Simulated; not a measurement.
Ge III, 30 electrons, occupied as [Ar] 3d10 4s2 (the NIST ground configuration). All-electron calculation, scalar-relativistic Kohn-Sham, LB94 model potential, spin-unpolarised, spherical densities, finite nucleus; Fermi nuclear charge, rms radius 4.0742 fm. Program: a radial shooting solver on a logarithmic mesh with Libxc functionals.

Unscreened Slater integrals over Kohn-Sham orbitals (eV). Empty in this configuration: 4p.

integral     value
F0(4s,4s)   13.049
F0(4s,3d)   16.547
G2(4s,3d)   1.7101
F0(4s,3p)   16.746
G1(4s,3p)   1.1451
F0(4s,3s)   16.798
G0(4s,3s)  0.83644
F0(4s,4p)   11.871
G1(4s,4p)   7.8431
F0(3d,3d)   34.751
F2(3d,3d)   16.173
F4(3d,3d)   10.078
F0(3d,3p)   36.136
F2(3d,3p)   17.102
G1(3d,3p)   20.991
G3(3d,3p)   12.808
F0(3d,3s)   36.684
G2(3d,3s)   15.942
F0(3d,4p)   14.224
F2(3d,4p)   3.0698
G1(3d,4p)   1.1707
G3(3d,4p)   1.0297
F0(3p,3p)   37.932
F2(3p,3p)   18.936
F0(3p,3s)   38.507
G1(3p,3s)   25.460
F0(3p,4p)   14.358
F2(3p,4p)   2.7329
G0(3p,4p)  0.69777
G2(3p,4p)  0.80133
F0(3s,3s)   39.138
F0(3s,4p)   14.391
G1(3s,4p)  0.78137
F0(4p,4p)   10.994
F2(4p,4p)   5.7909

Run time: the calculation behind this took 2 s of wall time on one thread (processor not recorded).
